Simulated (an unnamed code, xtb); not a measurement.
One start relaxed at several levels (xtb for GFN2-xTB, else the unnamed code in def2-TZVP; correlated levels with the program's default frozen cores; the unnamed code runs restricted): C2H5AlO (intended: SMILES [CH3][AlH][CH]=O), torsions set: C1-Al2-C3-O4 = 60 deg, H5-C1-Al2-C3 = 120 deg.

```xyz
9

C      0.8161    -1.0759     0.7591
Al     0.0126     0.6878     0.3047
C     -1.0893     0.8733    -1.3129
O     -2.1010     0.2050    -1.4415
H      1.9208    -0.9805     0.7920
H      0.4430    -1.4080     1.7497
H      0.5319    -1.8206    -0.0126
H      0.2627     1.9486     1.2519
H     -0.7968     1.5703    -2.0904
```
Charge 0, spin multiplicity 1.

MP2 started from a stationary point reached with B3LYP (VWN5)/def2-TZVP. Bonds are judged by distance (1.2 times the sum of covalent radii, 1.32 for bridging hydrogen, 1.5 where pieces are held stiffly; atoms across a flat four-ring of two O, N, S or halogen bridges, and doubly bridged s-block atoms, are not joined).

```tsv
level	first stationary point	lowering from it (kcal/mol)	final structure	point group	Al–C bonds (Å)	Al–O bonds (Å)	C–O bonds (Å)	lowest mode (cm⁻¹)	rough cost (core-s, shared machine)
GFN2-xTB	minimum	0.0	formed Al–O (bonds: 2 Al–C, 1 Al–H, 1 Al–O, 4 C–H, 1 C–O)	C1	1.981 to 1.987	1.936	1.267	81	-
PBE	minimum	0.0	formed Al–O (bonds: 2 Al–C, 1 Al–H, 1 Al–O, 4 C–H, 1 C–O)	C1	1.956 to 1.959	2.014	1.264	64	200
B3LYP (VWN5)	minimum	0.0	formed Al–O (bonds: 2 Al–C, 1 Al–H, 1 Al–O, 4 C–H, 1 C–O)	C1	1.953	1.970	1.257	74	300
MP2	minimum	0.0	?	C1	?	?	?	74	600 (from a pre-relaxed start)
```

**Question.** Estimate the withheld MP2 entries.

**Answer.** 
- MP2, final structure: [CH3][Al@H-]1[CH+][O]1
- MP2, Al–C bonds (Å): 1.948 to 1.952
- MP2, Al–O bonds (Å): 1.973
- MP2, C–O bonds (Å): 1.269

B3LYP (VWN5): The intended structure (SMILES [CH3][AlH][CH]=O) lies 6.10 kcal/mol higher at this level. It was relaxed from a Cs force-field geometry and stayed Cs, with two small imaginary modes (31i and 19i cm⁻¹), so it is not a confirmed minimum.
MP2: The intended structure (SMILES [CH3][AlH][CH]=O) lies 8.48 kcal/mol higher at this level, relaxed from that Cs B3LYP geometry.
